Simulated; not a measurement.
Neutral dubnium, configuration [Rn] 5f14 6d3 7s2. Method: scalar-relativistic Kohn-Sham, SCAN, spin-polarised, spherical densities, finite nucleus; open shells are filled with parallel spins first (spin-orbit coupling, left out, can overturn this in heavy ions); meta-GGA in the generalised Kohn-Sham scheme; Fermi nuclear charge, rms radius 5.96 fm (estimated from 0.836 A^(1/3) + 0.57 fm); computed with a radial shooting solver on a logarithmic mesh with Libxc functionals.

Unscreened Slater integrals over Kohn-Sham orbitals (hartree). They are taken over the spin-up orbitals.

integral      value
F0(6d,6d)   0.36967
F2(6d,6d)   0.18816
F4(6d,6d)   0.12242
F0(6d,7s)   0.32253
G2(6d,7s)   0.12986
F0(6d,5f)   0.47857
F2(6d,5f)   0.12718
F4(6d,5f)  0.061509
G1(6d,5f)  0.053983
G3(6d,5f)  0.042904
G5(6d,5f)  0.033008
F0(6d,6p)   0.44976
F2(6d,6p)   0.20009
G1(6d,6p)   0.21308
G3(6d,6p)   0.13213
F0(7s,7s)   0.29609
F0(7s,5f)   0.37999
G3(7s,5f)  0.017002
F0(7s,6p)   0.36401
G1(7s,6p)  0.040453
F0(5f,5f)    1.0077
F2(5f,5f)   0.50366
F4(5f,5f)   0.33125
F6(5f,5f)   0.24429
F0(5f,6p)   0.73339
F2(5f,6p)   0.30224
G2(5f,6p)   0.17217
G4(5f,6p)   0.13041
F0(6p,6p)   0.62935
F2(6p,6p)   0.34413

Derived for the open shells (J is the average intra-shell exchange parameter used in DFT+U). 6d: Racah B = F2/49 - 5 F4/441 = 0.002452 hartree, C = 35 F4/441 = 0.009716 hartree, C/B = 3.96, F4/F2 = 0.651, J = (F2 + F4)/14 = 0.02218 hartree.

The run behind this took 1.8 s of wall time on one thread (processor not recorded).
